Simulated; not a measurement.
Reactions of BGaH₇NSi (`N[B]([SiH3])[GaH2]`).

Program: an electronic-structure code. Geometries: PBE0-D4/def2-TZVP. ΔE: electronic, gas phase. CBS: MP2 limit from def2 TZ/QZ plus the TZ coupled-cluster correction, frozen cores. This one scheme is used for every species. DFT in def2-TZVPP. B3LYP here is the variant with VWN-RPA as its local correlation; programs differ in this. For Ga, Ge, Se outer-core shells are correlated without core-valence functions, which leaves a few kJ/mol of doubt a bond. Scalar relativity is left out up to krypton. One conformer a species, not always the lowest.

```
                                                                     reaction  B3LYP-D4 (kJ/mol)  HF/CBS(def2) (kJ/mol)  CCSD/CBS(def2) (kJ/mol)
`N[B]([SiH3])[GaH2]` + `[CH3][AlH][Cl]` → `[SiH3][AlH][Cl]` + `C[B](N)[GaH2]`                -13                    -20                      -15
      `N[B]([SiH3])[GaH2]` + `B[CH2][GeH3]` → `BCB(N)[SiH3]` + `[GaH2][GeH3]`                -65                    -66                      -59
                 `N[B]([SiH3])[GaH2]` + `C[SeH]` → `C[Se][B](N)[GaH2]` + SiH₄                -79                    -78                      -82
                      `N[B]([SiH3])[GaH2]` + CH₄ → `C[B]([SiH3])[GaH2]` + NH₃                142                    139                      136
        `N[B]([SiH3])[GaH2]` + `C[SiH2]CF` → `CB(N)[SiH3]` + `FC[SiH2][GaH2]`                -37                    -30                      -33
`N[B]([SiH3])[GaH2]` + `C=N[SiH](C)O` → `C[B]([SiH3])[GaH2]` + `C=N[SiH](N)O`                 75                     62                       69
                         `N[B]([SiH3])[GaH2]` + H₂ → `[SiH3][BH][GaH2]` + NH₃                116                     84                      105
                      `N[B]([SiH3])[GaH2]` + `BC` → `BCB(N)[SiH3]` + `[GaH3]`                -26                    -29                      -23
                      `N[B]([SiH3])[GaH2]` + `CF` → `NB([SiH3])CF` + `[GaH3]`                -21                    -30                      -17
                `N[B]([SiH3])[GaH2]` + `CNCN` → `C[B](N)[GaH2]` + `NCN[SiH3]`               -125                   -140                     -130
```

Problem. Give the CCSD(T)/CBS values in the same order. (Best estimate.)

Solution. Computed: -13, -57, -83, 137, -34, 72, 112, -24, -16, -127 kJ/mol.

Largest T1 diagnostic: 0.015, for `[SiH3][BH][GaH2]`.

Wall times of runs on species here (2 to 14 atoms): PBE0-D4/def2-TZVPP single point (26 runs), 0.05 to 5.5 s each on 2 to 4 threads, plus one NVIDIA H100 GPU for one of the runs; B3LYP-D4/def2-TZVPP single point (26 runs), 0.1 to 10 s each on 2 to 4 threads, plus one NVIDIA H100 GPU for one of the runs; CCSD(T)/def2-TZVPP single point (26 runs), 0.1 s to 12 min each on 2 to 4 threads, plus one NVIDIA H100 GPU for one of the runs; PBE0-D4/def2-TZVP vibrational analysis (23 runs), 0.15 s to 5.3 min each on 2 to 4 threads, plus one NVIDIA H100 GPU for one of the runs. They ran on various AMD EPYC, Arm Neoverse and Intel Xeon processors (where recorded). Some hosts and some GPUs were shared, so the times are rough. The program was a development build.
